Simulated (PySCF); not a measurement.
PySCF input for C₃H₅F₃, SMILES C[C@@H](F)C(F)F, PBE0/def2-TZVP. The structure is a stationary point at B3LYP-D3(BJ)/def2-SVP. The structure was generated by enumeration; whether it is a known compound was not checked. The values are those of a single conformer.

```python
import numpy as np
from pyscf import gto, scf, dft, lo
from pyscf.data import radii
from pyscf.prop.polarizability import rks as pol

mol = gto.M(
    atom='''
    C    -1.91185465    0.28804366   -0.03352260
    C    -0.52255841    0.29334100    0.57037172
    F    -0.31082279   -0.88637673    1.25699531
    C     0.57175646    0.44089268   -0.47724989
    F     1.79073490    0.40386055    0.11241279
    F     0.50738536   -0.57419518   -1.37720151
    H    -2.00242699   -0.54093717   -0.75023608
    H    -2.66168856    0.15789821    0.75932960
    H    -2.11785661    1.23436411   -0.55758591
    H    -0.40130570    1.12786868    1.28515917
    H     0.47354042    1.39754436   -1.02412170
    ''',
    basis='def2-TZVP',
    charge=0,
    spin=0,
    max_memory=1600,
    verbose=4,
)
mf = dft.RKS(mol, xc='pbe0').density_fit(auxbasis='def2-universal-jkfit')
mf.grids.level = 3
mf.conv_tol = 1e-10
mf.max_cycle = 100
mf.kernel()
mf.analyze()

# [left out here: the lines that compute and print the populations, bond orders and multipoles]
```

Program output:

```
PySCF version 2.14.0

[INPUT] verbose = 4
[INPUT] num. atoms = 11
[INPUT] num. electrons = 50
[INPUT] charge = 0
[INPUT] spin (= nelec alpha-beta = 2S) = 0
[INPUT] symmetry False subgroup None
[INPUT] Mole.unit = angstrom
[INPUT] Symbol           X                Y                Z      unit          X                Y                Z       unit  Magmom
[INPUT]  1 C     -1.911854650000   0.288043660000  -0.033522600000 AA   -3.612881678476   0.544323629317  -0.063348532983 Bohr   0.0
[INPUT]  2 C     -0.522558410000   0.293341000000   0.570371720000 AA   -0.987492278988   0.554334151106   1.077846339997 Bohr   0.0
[INPUT]  3 F     -0.310822790000  -0.886376730000   1.256995310000 AA   -0.587369946373  -1.675009262888   2.375376875763 Bohr   0.0
[INPUT]  4 C      0.571756460000   0.440892680000  -0.477249890000 AA    1.080463119351   0.833166415526  -0.901871585079 Bohr   0.0
[INPUT]  5 F      1.790734900000   0.403860550000   0.112412790000 AA    3.383998522700   0.763185832016   0.212429385998 Bohr   0.0
[INPUT]  6 F      0.507385360000  -0.574195180000  -1.377201510000 AA    0.958819370014  -1.085071632245  -2.602533672237 Bohr   0.0
[INPUT]  7 H     -2.002426990000  -0.540937170000  -0.750236080000 AA   -3.784038595537  -1.022223101897  -1.417740719967 Bohr   0.0
[INPUT]  8 H     -2.661688560000   0.157898210000   0.759329600000 AA   -5.029862407288   0.298384372459   1.434924982276 Bohr   0.0
[INPUT]  9 H     -2.117856610000   1.234364110000  -0.557585910000 AA   -4.002168964000   2.332610105893  -1.053684660816 Bohr   0.0
[INPUT] 10 H     -0.401305700000   1.127868680000   1.285159170000 AA   -0.758357865227   2.131362909675   2.428598857773 Bohr   0.0
[INPUT] 11 H      0.473540420000   1.397544360000  -1.024121700000 AA    0.894861702712   2.640976087331  -1.935309531224 Bohr   0.0

nuclear repulsion = 266.683799515031
number of shells = 86
number of NR pGTOs = 316
number of NR cGTOs = 216
basis = def2-TZVP
ecp = {}


[...]
MO #185 energy= 7.01155501165155   occ= 0
MO #186 energy= 7.05481047872091   occ= 0
MO #187 energy= 7.100165393994     occ= 0
MO #188 energy= 7.23792113142807   occ= 0
MO #189 energy= 7.24635321224712   occ= 0
MO #190 energy= 7.25995273160119   occ= 0
MO #191 energy= 7.27305284043752   occ= 0
MO #192 energy= 7.31478826678511   occ= 0
MO #193 energy= 7.33544517151155   occ= 0
MO #194 energy= 7.38828174471214   occ= 0
MO #195 energy= 7.53908085223221   occ= 0
MO #196 energy= 8.32533077086264   occ= 0
MO #197 energy= 8.37008888533575   occ= 0
MO #198 energy= 8.38415918435193   occ= 0
MO #199 energy= 8.4248446810262    occ= 0
MO #200 energy= 8.43872233353324   occ= 0
MO #201 energy= 8.47428472340851   occ= 0
MO #202 energy= 8.72505697280235   occ= 0
MO #203 energy= 8.81135043131352   occ= 0
MO #204 energy= 8.84913760043642   occ= 0
MO #205 energy= 8.86061214259256   occ= 0
MO #206 energy= 8.88160102977454   occ= 0
MO #207 energy= 8.96585247183591   occ= 0
MO #208 energy= 9.00806381448335   occ= 0
MO #209 energy= 9.03457276714947   occ= 0
MO #210 energy= 9.04106043589734   occ= 0
MO #211 energy= 22.331583048318    occ= 0
MO #212 energy= 22.479368395556    occ= 0
MO #213 energy= 22.5987396341606   occ= 0
MO #214 energy= 57.237959075482    occ= 0
MO #215 energy= 57.2909430731624   occ= 0
MO #216 energy= 57.3994482089755   occ= 0
 ** Mulliken pop on meta-lowdin orthogonal AOs  **
 ** Mulliken pop  **
pop of  0 C 1s            1.99990
pop of  0 C 2s            1.03614
pop of  0 C 3s            0.00237
pop of  0 C 4s            0.00123
pop of  0 C 5s            0.00003
pop of  0 C 2px           1.04069
pop of  0 C 2py           1.13831
pop of  0 C 2pz           1.12469
pop of  0 C 3px           0.00334
pop of  0 C 3py           0.00292
pop of  0 C 3pz           0.00271
pop of  0 C 4px           0.00042
pop of  0 C 4py           0.00033
pop of  0 C 4pz           0.00043
pop of  0 C 3dxy          0.00017
pop of  0 C 3dyz          0.00155
pop of  0 C 3dz^2         0.00046
pop of  0 C 3dxz          0.00116
pop of  0 C 3dx2-y2       0.00185
pop of  0 C 4dxy          0.00028
pop of  0 C 4dyz          0.00023
pop of  0 C 4dz^2         0.00010
pop of  0 C 4dxz          0.00042
pop of  0 C 4dx2-y2       0.00016
pop of  0 C 4f-3          0.00006
pop of  0 C 4f-2          0.00008
pop of  0 C 4f-1          0.00011
pop of  0 C 4f+0          0.00006
pop of  0 C 4f+1          0.00020
pop of  0 C 4f+2          0.00155
pop of  0 C 4f+3          0.00018
pop of  1 C 1s            1.99991
pop of  1 C 2s            0.97696
pop of  1 C 3s            0.00461
pop of  1 C 4s            0.00054
pop of  1 C 5s            0.00006
pop of  1 C 2px           1.01138
pop of  1 C 2py           0.80990
pop of  1 C 2pz           0.96867
pop of  1 C 3px           0.00540
pop of  1 C 3py           0.00685
pop of  1 C 3pz           0.00647
pop of  1 C 4px           0.00036
pop of  1 C 4py           0.00059
pop of  1 C 4pz           0.00053
pop of  1 C 3dxy          0.00233
pop of  1 C 3dyz          0.00274
pop of  1 C 3dz^2         0.00258
pop of  1 C 3dxz          0.00279
pop of  1 C 3dx2-y2       0.00302
pop of  1 C 4dxy          0.00028
pop of  1 C 4dyz          0.00049
pop of  1 C 4dz^2         0.00038
pop of  1 C 4dxz          0.00019
pop of  1 C 4dx2-y2       0.00033
pop of  1 C 4f-3          0.00014
pop of  1 C 4f-2          0.00018
pop of  1 C 4f-1          0.00025
pop of  1 C 4f+0          0.00006
pop of  1 C 4f+1          0.00019
pop of  1 C 4f+2          0.00145
pop of  1 C 4f+3          0.00021
pop of  2 F 1s            1.99997
pop of  2 F 2s            1.84935
pop of  2 F 3s            0.00410
pop of  2 F 4s            0.00049
pop of  2 F 5s            0.00002
pop of  2 F 2px           1.95138
pop of  2 F 2py           1.63852
pop of  2 F 2pz           1.85446
pop of  2 F 3px           0.00392
pop of  2 F 3py           0.00187
pop of  2 F 3pz           0.00307
pop of  2 F 4px           0.00028
pop of  2 F 4py           0.00024
pop of  2 F 4pz           0.00022
pop of  2 F 3dxy          0.00101
pop of  2 F 3dyz          0.00242
pop of  2 F 3dz^2         0.00073
pop of  2 F 3dxz          0.00037
pop of  2 F 3dx2-y2       0.00165
pop of  2 F 4dxy          0.00010
pop of  2 F 4dyz          0.00025
pop of  2 F 4dz^2         0.00008
pop of  2 F 4dxz          0.00004
pop of  2 F 4dx2-y2       0.00016
pop of  2 F 4f-3          0.00005
pop of  2 F 4f-2          0.00004
pop of  2 F 4f-1          0.00005
pop of  2 F 4f+0          0.00004
pop of  2 F 4f+1          0.00000
pop of  2 F 4f+2          0.00008
pop of  2 F 4f+3          0.00004
pop of  3 C 1s            1.99992
pop of  3 C 2s            0.94974
pop of  3 C 3s            0.00750
pop of  3 C 4s            0.00040
pop of  3 C 5s            0.00010
pop of  3 C 2px           0.77419
pop of  3 C 2py           0.90158
pop of  3 C 2pz           0.85918
pop of  3 C 3px           0.01050
pop of  3 C 3py           0.01002
pop of  3 C 3pz           0.01089
pop of  3 C 4px           0.00034
pop of  3 C 4py           0.00071
pop of  3 C 4pz           0.00053
pop of  3 C 3dxy          0.00423
pop of  3 C 3dyz          0.00331
pop of  3 C 3dz^2         0.00396
pop of  3 C 3dxz          0.00490
pop of  3 C 3dx2-y2       0.00406
pop of  3 C 4dxy          0.00018
pop of  3 C 4dyz          0.00048
pop of  3 C 4dz^2         0.00030
pop of  3 C 4dxz          0.00024
pop of  3 C 4dx2-y2       0.00043
pop of  3 C 4f-3          0.00021
pop of  3 C 4f-2          0.00032
pop of  3 C 4f-1          0.00025
pop of  3 C 4f+0          0.00007
pop of  3 C 4f+1          0.00031
pop of  3 C 4f+2          0.00151
pop of  3 C 4f+3          0.00022
pop of  4 F 1s            1.99997
pop of  4 F 2s            1.83973
pop of  4 F 3s            0.00454
pop of  4 F 4s            0.00069
pop of  4 F 5s            0.00003
pop of  4 F 2px           1.61084
pop of  4 F 2py           1.94374
pop of  4 F 2pz           1.87206
pop of  4 F 3px           0.00171
pop of  4 F 3py           0.00327
pop of  4 F 3pz           0.00351
pop of  4 F 4px           0.00032
pop of  4 F 4py           0.00025
pop of  4 F 4pz           0.00033
pop of  4 F 3dxy          0.00119
pop of  4 F 3dyz          0.00028
pop of  4 F 3dz^2         0.00085
pop of  4 F 3dxz          0.00262
pop of  4 F 3dx2-y2       0.00255
pop of  4 F 4dxy          0.00013
pop of  4 F 4dyz          0.00003
pop of  4 F 4dz^2         0.00010
pop of  4 F 4dxz          0.00029
pop of  4 F 4dx2-y2       0.00030
pop of  4 F 4f-3          0.00005
pop of  4 F 4f-2          0.00003
pop of  4 F 4f-1          0.00000
pop of  4 F 4f+0          0.00005
pop of  4 F 4f+1          0.00006
pop of  4 F 4f+2          0.00011
pop of  4 F 4f+3          0.00009
pop of  5 F 1s            1.99997
pop of  5 F 2s            1.84140
pop of  5 F 3s            0.00444
pop of  5 F 4s            0.00065
pop of  5 F 5s            0.00003
pop of  5 F 2px           1.93818
pop of  5 F 2py           1.71701
pop of  5 F 2pz           1.77401
pop of  5 F 3px           0.00306
pop of  5 F 3py           0.00258
pop of  5 F 3pz           0.00268
pop of  5 F 4px           0.00028
pop of  5 F 4py           0.00033
pop of  5 F 4pz           0.00029
pop of  5 F 3dxy          0.00087
pop of  5 F 3dyz          0.00335
pop of  5 F 3dz^2         0.00112
pop of  5 F 3dxz          0.00063
pop of  5 F 3dx2-y2       0.00136
pop of  5 F 4dxy          0.00010
pop of  5 F 4dyz          0.00038
pop of  5 F 4dz^2         0.00012
pop of  5 F 4dxz          0.00007
pop of  5 F 4dx2-y2       0.00015
pop of  5 F 4f-3          0.00003
pop of  5 F 4f-2          0.00005
pop of  5 F 4f-1          0.00011
pop of  5 F 4f+0          0.00004
pop of  5 F 4f+1          0.00001
pop of  5 F 4f+2          0.00011
pop of  5 F 4f+3          0.00002
pop of  6 H 1s            0.85791
pop of  6 H 2s            0.00490
pop of  6 H 3s            0.00253
pop of  6 H 2px           0.00005
pop of  6 H 2py           0.00044
pop of  6 H 2pz           0.00032
pop of  7 H 1s            0.85873
pop of  7 H 2s            0.00471
pop of  7 H 3s            0.00238
pop of  7 H 2px           0.00041
pop of  7 H 2py           0.00004
pop of  7 H 2pz           0.00033
pop of  8 H 1s            0.86933
pop of  8 H 2s            0.00390
pop of  8 H 3s            0.00216
pop of  8 H 2px           0.00013
pop of  8 H 2py           0.00054
pop of  8 H 2pz           0.00023
pop of  9 H 1s            0.87215
pop of  9 H 2s            0.00546
pop of  9 H 3s            0.00273
pop of  9 H 2px           0.00012
pop of  9 H 2py           0.00055
pop of  9 H 2pz           0.00080
pop of  10 H 1s           0.87718
pop of  10 H 2s           0.00623
pop of  10 H 3s           0.00308
pop of  10 H 2px          0.00027
pop of  10 H 2py          0.00103
pop of  10 H 2pz          0.00069
 [note: PySCF takes these on meta-Lowdin orbitals]
 ** Mulliken atomic charges  **
charge of    0C =     -0.36213
charge of    1C =      0.19018
charge of    2F =     -0.31501
charge of    3C =      0.44942
charge of    4F =     -0.28970
charge of    5F =     -0.29346
charge of    6H =      0.13386
charge of    7H =      0.13340
charge of    8H =      0.12372
charge of    9H =      0.11819
charge of   10H =      0.11153
Dipole moment(X, Y, Z, Debye): -2.03973,  2.52231, -0.41378
Mulliken charges [-0.3808  0.116  -0.2115  0.2754 -0.1818 -0.1889  0.1482  0.1439  0.1219
  0.0874  0.0702] spin [0. 0. 0. 0. 0. 0. 0. 0. 0. 0. 0.]
lowdin charges [-0.2874 -0.3682  0.1245 -0.4592  0.1567  0.1531  0.136   0.134   0.1336
  0.1478  0.1291] spin [0. 0. 0. 0. 0. 0. 0. 0. 0. 0. 0.]
meta_lowdin charges [-0.3621  0.1902 -0.315   0.4494 -0.2897 -0.2935  0.1339  0.1334  0.1237
  0.1182  0.1115] spin [0. 0. 0. 0. 0. 0. 0. 0. 0. 0. 0.]
IAO charges [-0.4485  0.1628 -0.3222  0.4451 -0.3003 -0.304   0.164   0.1638  0.152
  0.1484  0.139 ] spin [0. 0. 0. 0. 0. 0. 0. 0. 0. 0. 0.]
bond order C1-C2: Mayer 1.000, Wiberg (Lowdin) 1.273
bond order C1-F3: Mayer -0.010, Wiberg (Lowdin) 0.109
bond order C2-F3: Mayer 1.022, Wiberg (Lowdin) 1.628
bond order C1-C4: Mayer 0.012, Wiberg (Lowdin) 0.149
bond order C2-C4: Mayer 0.994, Wiberg (Lowdin) 1.157
bond order F3-C4: Mayer 0.014, Wiberg (Lowdin) 0.114
bond order C2-F5: Mayer -0.002, Wiberg (Lowdin) 0.113
bond order C4-F5: Mayer 1.090, Wiberg (Lowdin) 1.735
bond order C2-F6: Mayer 0.007, Wiberg (Lowdin) 0.108
bond order C4-F6: Mayer 1.071, Wiberg (Lowdin) 1.720
bond order C1-H7: Mayer 0.959, Wiberg (Lowdin) 0.893
bond order C1-H8: Mayer 0.960, Wiberg (Lowdin) 0.894
bond order C1-H9: Mayer 0.951, Wiberg (Lowdin) 0.891
bond order C2-H10: Mayer 0.949, Wiberg (Lowdin) 0.821
bond order C4-H11: Mayer 0.959, Wiberg (Lowdin) 0.861
dipole / D [-2.0397  2.5223 -0.4138] traceless quadrupole (Buckingham) / D A [[-0.116  -0.5917 -0.3499]
 [-0.5917  1.6177  0.2542]
 [-0.3499  0.2542 -1.5018]]
ESP charges [-0.5541  0.2719 -0.217   0.2332 -0.2016 -0.1728  0.1737  0.1787  0.1425
  0.0567  0.0887]
Isotropic polarizability 39.0707950804
Polarizability anisotropy 4.29085941821
```

Self-consistency was reached. The polarizability values are in bohr³. The printed anisotropy is formed from the diagonal elements of the tensor in the input axes only; the rotation-invariant anisotropy, which includes the off-diagonal elements, is slightly larger.
